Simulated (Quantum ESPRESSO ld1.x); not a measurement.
The run below uses ld1.x (Quantum ESPRESSO 7.5).

```
 &input
    atom='Po',
    iswitch=1,
    rel=1,
    lsd=1,
    dft='PZ',
    config='[Hg] 6p2',
    verbosity='high',
    prefix='ld1',
    max_out_wfc=37,
    file_charge='ld1.rho',
 /
```

Command: `OMP_NUM_THREADS=1 ld1.x < ld1.in > ld1.out`

It prints:

```
     Program LD1 v.7.5 starts

     --------------------------- All-electron run ----------------------------

     scalar relativistic calculation

     atomic number is 84.00
     dft =PZ   lsd =1 sic =0 latt =0  beta=0.20 tr2=1.0E-14
     Exchange-correlation= PZ
                           (   1   1   0   0   0   0   0)
     mesh =2131 r(mesh) = 100.40211 a.u. xmin = -8.00 dx = 0.00800
     1 Ry =  13.60569312 eV, c = 137.03599908

     n l     nl                  e(Ry)          e(Ha)          e(eV)
     1 0     1S 1( 1.00)   -6852.783666122   -3426.391833061 -93236.8715995
     2 0     2S 1( 1.00)   -1238.006869821    -619.003434911 -16843.9415549
     2 1     2P 1( 3.00)   -1056.339883185    -528.169941593 -14372.2362842
     3 0     3S 1( 1.00)    -301.467602740    -150.733801370  -4101.6756894
     3 1     3P 1( 3.00)    -249.772342915    -124.886171457  -3398.3258483
     4 0     4S 1( 1.00)     -71.095685711     -35.547842856   -967.3060822
     4 1     4P 1( 3.00)     -54.162493063     -27.081246531   -736.9182594
     3 2     3D 1( 5.00)    -198.652834872     -99.326417436  -2702.8095093
     5 0     5S 1( 1.00)     -14.006510611      -7.003255305   -190.5682851
     5 1     5P 1( 3.00)      -9.165271267      -4.582635634   -124.6998683
     4 2     4D 1( 5.00)     -35.076406699     -17.538203349   -477.2388254
     6 0     6S 1( 1.00)      -2.559092803      -1.279546401    -34.8182313
     5 2     5D 1( 5.00)      -3.801065985      -1.900532993    -51.7161373
     4 3     4F 1( 7.00)     -14.108916384      -7.054458192   -191.9615866
     6 1     6P 1( 2.00)      -1.617829711      -0.808914856    -22.0116946
     1 0     1S 2( 1.00)   -6852.780540439   -3426.390270219 -93236.8290724
     2 0     2S 2( 1.00)   -1238.005406804    -619.002703402 -16843.9216496
     2 1     2P 2( 3.00)   -1056.337681416    -528.168840708 -14372.2063276
     3 0     3S 2( 1.00)    -301.465709227    -150.732854613  -4101.6499268
     3 1     3P 2( 3.00)    -249.770265209    -124.885132605  -3398.2975797
     4 0     4S 2( 1.00)     -71.092702009     -35.546351004   -967.2654868
     4 1     4P 2( 3.00)     -54.159259379     -27.079629689   -736.8742629
     3 2     3D 2( 5.00)    -198.650938146     -99.325469073  -2702.7837030
     5 0     5S 2( 1.00)     -13.998386285      -6.999193143   -190.4577480
     5 1     5P 2( 3.00)      -9.155833460      -4.577916730   -124.5714603
     4 2     4D 2( 5.00)     -35.072846471     -17.536423235   -477.1903860
     6 0     6S 2( 1.00)      -2.476515473      -1.238257736    -33.6947095
     5 2     5D 2( 5.00)      -3.779318431      -1.889659216    -51.4202468
     4 3     4F 2( 7.00)     -14.105016004      -7.052508002   -191.9085192
     6 1     6P 2( 0.00)      -1.522475637      -0.761237818    -20.7143363

     final scf error:  5.8E-16 reached in  23 iterations

     Etot =  -44360.109725 Ry,  -22180.054863 Ha, -603550.039821 eV
     Total magnetization:    2.00 Bohr mag.

     Ekin =   50509.868585 Ry,   25254.934293 Ha,  687221.771655 eV
     Encl = -110952.735146 Ry,  -55476.367573 Ha,-1509588.865549 eV
     Eh   =   16863.990297 Ry,    8431.995148 Ha,  229446.276808 eV
     Exc  =    -781.233462 Ry,    -390.616731 Ha,  -10629.222735 eV

     normalization and overlap integrals

     s(1S/1S) =  1.000000  <r> =   0.0155  <r2> =    0.0003  r(max) =   0.0095
     s(1S/2S) = -0.043258
     s(1S/3S) = -0.018970
     s(1S/4S) = -0.009488
     s(1S/5S) = -0.004471
     s(1S/6S) = -0.001734
     s(2S/2S) =  1.000000  <r> =   0.0654  <r2> =    0.0051  r(max) =   0.0553
     s(2S/3S) = -0.012309
     s(2S/4S) = -0.005861
     s(2S/5S) = -0.002732
     s(2S/6S) = -0.001057
     s(2P/2P) =  1.000000  <r> =   0.0597  <r2> =    0.0044  r(max) =   0.0464
     s(2P/3P) = -0.009504
     s(2P/4P) = -0.004297
     s(2P/5P) = -0.001875
     s(2P/6P) = -0.000643
     s(3S/3S) =  1.000000  <r> =   0.1688  <r2> =    0.0326  r(max) =   0.1565
     s(3S/4S) = -0.004307
     s(3S/5S) = -0.001935
     s(3S/6S) = -0.000744
     s(3P/3P) =  1.000000  <r> =   0.1712  <r2> =    0.0340  r(max) =   0.1565
     s(3P/4P) = -0.003587
     s(3P/5P) = -0.001510
     s(3P/6P) = -0.000515
     s(4S/4S) =  1.000000  <r> =   0.3703  <r2> =    0.1547  r(max) =   0.3483
     s(4S/5S) = -0.001382
     s(4S/6S) = -0.000520
     s(4P/4P) =  1.000000  <r> =   0.3957  <r2> =    0.1778  r(max) =   0.3713
     s(4P/5P) = -0.001098
     s(4P/6P) = -0.000368
     s(3D/3D) =  1.000000  <r> =   0.1552  <r2> =    0.0282  r(max) =   0.1271
     s(3D/4D) = -0.002631
     s(3D/5D) = -0.000905
     s(5S/5S) =  1.000000  <r> =   0.8083  <r2> =    0.7316  r(max) =   0.7506
     s(5S/6S) = -0.000320
     s(5P/5P) =  1.000000  <r> =   0.9202  <r2> =    0.9539  r(max) =   0.8396
     s(5P/6P) = -0.000217
     s(4D/4D) =  1.000000  <r> =   0.4145  <r2> =    0.1982  r(max) =   0.3743
     s(4D/5D) = -0.000727
     s(6S/6S) =  1.000000  <r> =   1.9729  <r2> =    4.3556  r(max) =   1.7668
     s(5D/5D) =  1.000000  <r> =   1.1722  <r2> =    1.5812  r(max) =   1.0012
     s(4F/4F) =  1.000000  <r> =   0.4290  <r2> =    0.2191  r(max) =   0.3346
     s(6P/6P) =  1.000000  <r> =   2.4634  <r2> =    6.8095  r(max) =   2.1753
     s(1S/1S) =  1.000000  <r> =   0.0155  <r2> =    0.0003  r(max) =   0.0095
     s(1S/2S) = -0.043258
     s(1S/3S) = -0.018970
     s(1S/4S) = -0.009489
     s(1S/5S) = -0.004471
     s(1S/6S) = -0.001758
     s(2S/2S) =  1.000000  <r> =   0.0654  <r2> =    0.0051  r(max) =   0.0553
     s(2S/3S) = -0.012309
     s(2S/4S) = -0.005861
     s(2S/5S) = -0.002732
     s(2S/6S) = -0.001072
     s(2P/2P) =  1.000000  <r> =   0.0597  <r2> =    0.0044  r(max) =   0.0464
     s(2P/3P) = -0.009504
     s(2P/4P) = -0.004297
     s(2P/5P) = -0.001876
     s(2P/6P) = -0.000646
     s(3S/3S) =  1.000000  <r> =   0.1688  <r2> =    0.0326  r(max) =   0.1565
     s(3S/4S) = -0.004307
     s(3S/5S) = -0.001935
     s(3S/6S) = -0.000754
     s(3P/3P) =  1.000000  <r> =   0.1712  <r2> =    0.0340  r(max) =   0.1565
     s(3P/4P) = -0.003587
     s(3P/5P) = -0.001511
     s(3P/6P) = -0.000517
     s(4S/4S) =  1.000000  <r> =   0.3703  <r2> =    0.1547  r(max) =   0.3483
     s(4S/5S) = -0.001382
     s(4S/6S) = -0.000528
     s(4P/4P) =  1.000000  <r> =   0.3957  <r2> =    0.1778  r(max) =   0.3713
     s(4P/5P) = -0.001099
     s(4P/6P) = -0.000369
     s(3D/3D) =  1.000000  <r> =   0.1552  <r2> =    0.0282  r(max) =   0.1271
     s(3D/4D) = -0.002631
     s(3D/5D) = -0.000909
     s(5S/5S) =  1.000000  <r> =   0.8082  <r2> =    0.7314  r(max) =   0.7506
     s(5S/6S) = -0.000324
     s(5P/5P) =  1.000000  <r> =   0.9196  <r2> =    0.9522  r(max) =   0.8396
     s(5P/6P) = -0.000218
     s(4D/4D) =  1.000000  <r> =   0.4145  <r2> =    0.1981  r(max) =   0.3743
     s(4D/5D) = -0.000730
     s(6S/6S) =  1.000000  <r> =   1.9606  <r2> =    4.3072  r(max) =   1.7527
     s(5D/5D) =  1.000000  <r> =   1.1660  <r2> =    1.5625  r(max) =   0.9932
     s(4F/4F) =  1.000000  <r> =   0.4290  <r2> =    0.2190  r(max) =   0.3346
     s(6P/6P) =  1.000000  <r> =   2.4727  <r2> =    6.8855  r(max) =   2.1580

     ------------------------ End of All-electron run ------------------------
```

Run on one thread of a shared host, so times are rough (Intel(R) Xeon(R) Processor @ 2.60GHz): 0.9 s of CPU time, 0.93 s wall, 23 iterations on 2131 mesh points.
